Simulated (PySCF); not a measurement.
# EPR parameters of C6H9OS

C6H9OS (doublet state).
Geometry (GFN2-xTB, Å), atoms numbered from 1 in this order:
```
atom  x, y, z in Å
C1     1.8083    0.1171   -1.8891
C2     1.5770   -0.3771   -0.7168
C3     0.6319   -0.4043    0.3777
C4    -0.0388   -1.7585    0.6375
S5    -1.6499   -0.9383    1.0901
O6    -2.7139   -1.4539    0.2347
C7    -0.6925    0.3832    0.1682
C8    -0.7597    1.7778    0.7354
H9     1.1522    0.8245   -2.4019
H10    2.6969   -0.1375   -2.4486
H11    1.1159   -0.0447    1.2920
H12   -0.1825   -2.3387   -0.2701
H13    0.3945   -2.3726    1.4212
H14   -1.0152    0.3440   -0.8721
H15   -1.7628    2.1841    0.6215
H16   -0.5066    1.7733    1.7942
H17   -0.0618    2.4337    0.2163
```

The hyperfine couplings belong to this conformer and change with its torsions.

The species is `C=[C][C@@H]1C[S@](=O)[C@H]1C` [radical].

Method: PySCF, UKS B3LYP, pcH-1 on C H O S, non-relativistic, mean-field spin-orbit, GIAO. The structure is a single GFN2-xTB conformer in the gas phase; no vibrational or solvent corrections. The geometry wasn't refined by DFT: couplings that depend on bond lengths, twists or pyramidal angles can differ widely from those at the functional's own minimum. Stability of the SCF solution: not tested.

```
g1, g2, g3        : 2.00167, 2.00238, 2.00348
g_iso             : 2.00251
Form of g         : rhombic: the two nearest values differ by 39 % of g3 − g1
⟨S²⟩              : 0.7583 (exact 0.7500)
α and β electrons : 35, 34
```

Isotropic coupling and dipolar principal values T1 to T3, in mT; ρ(0) is the spin density at the nucleus (MHz turned into mT with g_iso):

| atom | isotope | a_iso | of which spin–orbit | T1 | T2 | T3 | Mulliken spin population | ρ(0) (bohr⁻³) |
| --- | --- | --- | --- | --- | --- | --- | --- | --- |
| C1 | 13C | -0.28 | 0.00 | -0.60 | 0.07 | 0.53 | -0.16 | -0.0069 |
| C2 | 13C | 8.97 | -0.01 | -2.86 | -2.17 | 5.02 | 0.97 | 0.2237 |
| C3 | 13C | 0.28 | 0.00 | -0.18 | -0.15 | 0.33 | -0.06 | 0.0071 |
| C4 | 13C | 0.68 | 0.00 | -0.06 | -0.04 | 0.10 | 0.01 | 0.0170 |
| S5 | 33S | 0.00 | 0.00 | -0.06 | -0.03 | 0.10 | 0.01 | 0.0001 |
| O6 | 17O | -0.04 | 0.00 | -0.19 | 0.08 | 0.10 | 0.01 | 0.0017 |
| C7 | 13C | 2.01 | 0.00 | -0.31 | -0.28 | 0.59 | 0.07 | 0.0501 |
| C8 | 13C | -0.06 | 0.00 | -0.02 | -0.02 | 0.04 | 0.00 | -0.0015 |
| H9 | 1H | 6.30 | 0.00 | -0.16 | -0.07 | 0.22 | 0.09 | 0.0395 |
| H10 | 1H | 4.24 | 0.00 | -0.22 | -0.18 | 0.40 | 0.05 | 0.0266 |
| H11 | 1H | 0.87 | 0.00 | -0.24 | -0.17 | 0.41 | 0.01 | 0.0054 |
| H12 | 1H | -0.05 | 0.00 | -0.13 | -0.10 | 0.23 | 0.00 | -0.0003 |
| H13 | 1H | -0.06 | 0.00 | -0.10 | -0.07 | 0.17 | 0.00 | -0.0004 |
| H14 | 1H | -0.17 | 0.00 | -0.20 | -0.04 | 0.23 | 0.00 | -0.0010 |
| H15 | 1H | 0.28 | 0.00 | -0.04 | -0.03 | 0.07 | 0.00 | 0.0018 |
| H16 | 1H | 0.01 | 0.00 | -0.05 | -0.04 | 0.09 | 0.00 | 0.0001 |
| H17 | 1H | 0.07 | 0.00 | -0.07 | -0.05 | 0.11 | 0.00 | 0.0004 |

The Mulliken spin populations are largest on C2 (+0.97), C1 (-0.16), H9 (+0.09) and C7 (+0.07). No atom but C2 exceeds +0.15.

Under fast tumbling the dipolar parts average out, and these isotropic splittings remain (the largest six): 1 × 1H (H9, I = 1/2, 2 lines) with 6.30 mT, 1 × 1H (H10, I = 1/2, 2 lines) with 4.24 mT, 1 × 1H (H11, I = 1/2, 2 lines) with 0.87 mT, 1 × 1H (H14, I = 1/2, 2 lines) with 0.17 mT, 3 × 1H (H15/H16/H17, I = 1/2, 4 lines) with 0.12 mT and 1 × 1H (H13, I = 1/2, 2 lines) with 0.06 mT.

Class means assume fast exchange of nuclei equivalent by connectivity; if that motion is slow, each nucleus keeps its own coupling. The three 1H nuclei of mean +3.3 MHz run from 0.3 to 7.9 MHz in the frozen geometry.

The 13C coupling of C2 (251.4 MHz) shows only in satellite lines or after enrichment, since that isotope makes up about 1.07 % of natural carbon.

The PySCF run behind this (17 atoms in its input) needed 1.7 min of wall time on one thread of Arm Neoverse V2, with a peak memory of 0.97 GiB. The host was shared with other jobs, which can slow a run.
